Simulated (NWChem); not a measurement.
# GaH3O2F2; SMILES of its parts O.[OH][Ga]([F])[F]

```xyz
8

Ga     0.1332     0.1912     0.1275
F      1.2796    -0.7672     1.0867
F      0.7057     1.7151    -0.5560
O     -1.6381    -0.0946     0.4033
H     -2.1622     0.7238     0.3368
O      0.0410    -1.2894    -1.3545
H     -0.9115    -1.4838    -1.1825
H      0.5389    -2.0355    -0.9568
```
Atoms are numbered in this order, from 1.

Level: PBE-D3(BJ)/def2-SVP (NWChem), optimised geometry, unscaled harmonic frequencies. 

```csv
frequency (cm⁻¹),IR intensity (km/mol)
42,1.3
115,11.0
161,18.6
171,26.1
211,92.6
230,27.3
340,46.7
352,61.4
597,227.7
617,9.6
676,116.6
708,68.7
722,123.6
817,81.8
1555,69.8
3547,71.7
3686,139.9
3749,53.0
```

The zero-point energy comes out as 26.1 kcal/mol and the thermal correction to the enthalpy at 298.15 K (with zero-point energy) is 31.8 kcal/mol. The heat capacity Cv is 25.6 cal/(mol K) and the entropy at 298.15 K and 1 atm (symmetry number 1) is 89.2 cal/(mol K). The dipole moment comes out as 3.57 D.

Rigid rotor and harmonic oscillator; modes under 100 cm⁻¹ make the entropy uncertain.
